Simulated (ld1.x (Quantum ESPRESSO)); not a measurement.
**Np (Z = 93), TM semilocal: configuration errors across variants**

```
Element                 : neptunium (Np)
Generator               : ld1.x (Quantum ESPRESSO) 7.5
Type                    : norm-conserving Troullier–Martins (semilocal form)
Functional              : LDA (PZ)
Relativity              : scalar-relativistic
Frozen core             : [Xe] 4f14 5d10
Valence charge          : 15
Reference configuration : 5f4 6s2 6p6 6d1 7s0 7p0 (charge +2)
Partial waves           : 6s (bound): rc 1.55 bohr; 6d (bound): rc 3.40 bohr; 5f (bound): rc 1.00 bohr; 6p (bound): rc 2.15 bohr
Local potential         : the p channel
Core correction         : a·sin(br)/r model core, default radius (core density twice the valence density)
```

All-electron excitation energies from the reference (eV): (1) 5f4 6s2 6p6 6d1 7s2 7p0 -19.605; (2) 5f4 6s2 6p6 6d1 7s1 7p0 -12.557; (3) 5f4 6s2 6p6 6d0 7s0 7p0 18.575; (4) 5f3 6s2 6p6 6d0 7s0 7p0 53.024; (5) 5f3 6s2 6p6 6d1 7s2 7p0 -9.842; (6) 5f4 6s2 6p6 6d2 7s1 7p0 -17.469; (7) 5f4 6s2 6p6 6d1 7s0 7p0 spin -2.438; (8) 5f4 6s2 6p6 6d1 7s2 7p0 spin -21.868.

Spin tests fill each open shell by Hund’s rule, majority spin first.

A semilocal file is local in each channel, so a ghost entry of none says nothing of the separable form that plane-wave codes build from it.

Tests that are not counted but printed errors over 1 eV. “base”: 5f4 6s2 6p6 6d1 7s0 7p1 (solver errors, printed error -2.0 eV). “wave 5f (bound): rc 1.00 bohr becomes 5f (bound): rc 0.64 bohr”: 5f4 6s2 6p6 6d1 7s0 7p1 (solver errors, printed error -2.0 eV). “wave 5f (bound): rc 1.00 bohr becomes 5f (bound): rc 0.74 bohr”: 5f4 6s2 6p6 6d1 7s0 7p1 (solver errors, printed error -2.0 eV). “wave 5f (bound): rc 1.00 bohr becomes 5f (bound): rc 0.92 bohr”: 5f4 6s2 6p6 6d1 7s0 7p1 (solver errors, printed error -2.0 eV). “wave 5f (bound): rc 1.00 bohr becomes 5f (bound): rc 1.02 bohr”: 5f4 6s2 6p6 6d1 7s0 7p1 (solver errors, printed error -2.0 eV).

Errors AE − PS in meV (a dash: test not solved or not reliable):

```csv
change,(1),(2),(3),(4),(5),(6),(7),(8),bound ghosts
base,+161,+103,-14,+68,+315,+78,+216,+359,none
wave 5f (bound): rc 1.00 bohr becomes 5f (bound): rc 0.64 bohr,+161,+103,-14,+106,+345,+78,+241,+383,not determined
wave 5f (bound): rc 1.00 bohr becomes 5f (bound): rc 0.74 bohr,+161,+103,-14,+87,+330,+78,+184,+328,not determined
wave 5f (bound): rc 1.00 bohr becomes 5f (bound): rc 0.92 bohr,+161,+103,-14,+71,+318,+78,+209,+352,none
wave 5f (bound): rc 1.00 bohr becomes 5f (bound): rc 1.02 bohr,+161,+103,-14,+67,+315,+78,+218,+361,none
wave 5f (bound): rc 1.00 bohr becomes 5f (bound): rc 1.12 bohr,+161,+103,-14,+65,+313,+78,+226,+369,none
wave 5f (bound): rc 1.00 bohr becomes 5f (bound): rc 1.24 bohr,+161,+103,-14,+64,+313,+78,+233,+376,none
wave 5f (bound): rc 1.00 bohr becomes 5f (bound): rc 1.30 bohr,+161,+103,-14,+64,+314,+78,+238,+381,none
wave 5f (bound): rc 1.00 bohr becomes 5f (bound): rc 1.40 bohr,+161,+103,-14,+65,+315,+78,+247,+390,none
wave 5f (bound): rc 1.00 bohr becomes 5f (bound): rc 1.52 bohr,+161,+103,-14,+67,+319,+78,+260,+402,none
```

Give the same row for: wave 5f (bound): rc 1.00 bohr becomes 5f (bound): rc 0.82 bohr.

+161, +103, -14, +78, +323, +78, +193, +338; bound ghosts: none. Not counted: 5f4 6s2 6p6 6d1 7s0 7p1 (solver errors, printed error -2.0 eV).

Run times: 11 timed runs behind this took 2.9 to 3.1 s of wall time each (median 2.9 s), on one thread (processor not recorded).
